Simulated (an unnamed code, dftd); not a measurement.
Species: CH₄B, charge 0, doublet. CH4B (SMILES B[CH2], doublet).
B3LYP-D3(BJ)/def2-TZVP minimum from the unnamed code:
```xyz
6

B     -0.5522     0.5932     0.0263
H     -1.2361     0.7367     0.9931
H     -0.6880     1.3306    -0.9016
C      0.4846    -0.5206    -0.0230
H      0.5138    -1.3363     0.6935
H      1.2636    -0.5734    -0.7780
```
Charge 0, spin multiplicity 2.

Quantity: enthalpy of formation at 298 K (by atomisation, with harmonic B3LYP-D3(BJ) thermal terms and the atoms' measured values of the G2/97 table; no spin-orbit terms), in kcal/mol. UHF or UKS for unpaired electrons; spin-orbit terms are left out. Correlated methods leave the cores frozen. Rows without X2C or -DK are non-relativistic. CBS(X,Y): correlation extrapolated as X^-3, Hartree-Fock from the larger set. A bracket is a step between two methods taken in the basis named. Functionals run without relativity, which enters their misses. Double hybrids freeze cores in their MP2 part. '+ core + X2C': CCSD(T) terms for core correlation (cc-pwCVTZ) and scalar relativity (cc-pVTZ-DK). For partners of very few electrons the exact lower level stands in for a higher one.

```json
[
 {"level": "PBE/def2-TZVPD", "program": "unnamed code", "enthalpy of formation at 298 K (kcal/mol)": "44.6", "difference against the last row": "-5.9"},
 {"level": "r2SCAN-D3(BJ)/def2-TZVPD", "program": "unnamed code + dftd3", "enthalpy of formation at 298 K (kcal/mol)": "43.9", "difference against the last row": "-6.6"},
 {"level": "r2SCAN/def2-TZVPD", "program": "unnamed code", "enthalpy of formation at 298 K (kcal/mol)": "44.2", "difference against the last row": "-6.3"},
 {"level": "B3LYP/def2-TZVPD", "program": "unnamed code", "enthalpy of formation at 298 K (kcal/mol)": "46.5", "difference against the last row": "-4.0"},
 {"level": "r2SCANh-D4/def2-TZVPD", "program": "unnamed code + dftd4", "enthalpy of formation at 298 K (kcal/mol)": "45.2", "difference against the last row": "-5.3"},
 {"level": "wB97M-V/def2-TZVPD", "program": "unnamed code", "enthalpy of formation at 298 K (kcal/mol)": "47.7", "difference against the last row": "-2.8"},
 {"level": "B2GP-PLYP-D4/def2-TZVPD", "program": "unnamed code + dftd4", "enthalpy of formation at 298 K (kcal/mol)": "53.3", "difference against the last row": "2.8"},
 {"level": "MP2/CBS(cc-pVTZ,cc-pVQZ)", "program": "unnamed code", "enthalpy of formation at 298 K (kcal/mol)": "50.3", "difference against the last row": "-0.2"},
 {"level": "CCSD/CBS(cc-pVTZ,cc-pVQZ)", "program": "unnamed code", "enthalpy of formation at 298 K (kcal/mol)": "56.2", "difference against the last row": "5.7"},
 {"level": "CCSD(T)/cc-pVDZ", "program": "unnamed code", "enthalpy of formation at 298 K (kcal/mol)": "83.8", "difference against the last row": "33.3"},
 {"level": "CCSD(T)/CBS(cc-pVTZ,cc-pVQZ) + core + X2C", "program": "unnamed code", "enthalpy of formation at 298 K (kcal/mol)": "50.6", "difference against the last row": "0.1"},
 {"level": "CCSDT(Q)/cc-pVDZ", "program": "unnamed code", "enthalpy of formation at 298 K (kcal/mol)": "83.6", "difference against the last row": "33.1"},
 {"level": "CCSDT(Q)/cc-pVTZ", "program": "unnamed code", "enthalpy of formation at 298 K (kcal/mol)": "61.4", "difference against the last row": "10.9"},
 {"level": "CCSD(T)/CBS(cc-pVTZ,cc-pVQZ) + [CCSDT(Q) - CCSD(T)]/cc-pVDZ + core + X2C", "program": "unnamed code", "enthalpy of formation at 298 K (kcal/mol)": "50.4", "difference against the last row": "-0.1"},
 {"level": "CCSD(T)/CBS(cc-pVTZ,cc-pVQZ) + [CCSDT(Q) - CCSD(T)]/cc-pVTZ + core + X2C", "program": "unnamed code", "enthalpy of formation at 298 K (kcal/mol)": "50.5", "difference against the last row": "0.0"}
]
```
